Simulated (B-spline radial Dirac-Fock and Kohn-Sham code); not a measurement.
## Levels of muonic ²²⁵Ra

Nucleus: ²²⁵Ra, Fermi distribution (skin thickness 2.3 fm), rms radius 5.715 fm (measured, Angeli and Marinova 2013).

These are calculated numbers from an atomic code on a B-spline grid; the model is the Dirac equation of a negative muon with reduced mass in the field of a spherical finite nucleus, with the Uehling potential to all orders; nuclear polarisation, deformation, hyperfine structure, self-energy, higher-order vacuum polarisation, relativistic recoil and electron screening are left out. For strongly deformed nuclei the low levels mix with nuclear rotations, which this model lacks.

```tsv
level	binding (keV)	point nucleus, no QED (keV)	vacuum polarisation (keV)	⟨r⟩ (fm)
1s1/2	11520	24650	71.625	8.1
2s1/2	4028	6354	21.719	23.2
2p1/2	5481	6354	36.931	14.6
2p3/2	5270	5592	34.163	15.3
3s1/2	1995	2735	8.632	47.3
3p1/2	2445	2735	12.482	35.9
3p3/2	2392	2507	11.913	36.8
3d3/2	2512	2507	12.747	28.9
3d5/2	2456	2448	11.874	29.9
```

**Question.** By how much does the finite nuclear size lower the 1s binding energy?

**Answer.** By 13200 keV, 53.55 % of the point-nucleus value (point value plus vacuum polarisation less the binding energy). The 1s orbit has ⟨r⟩ = 8.1 fm.
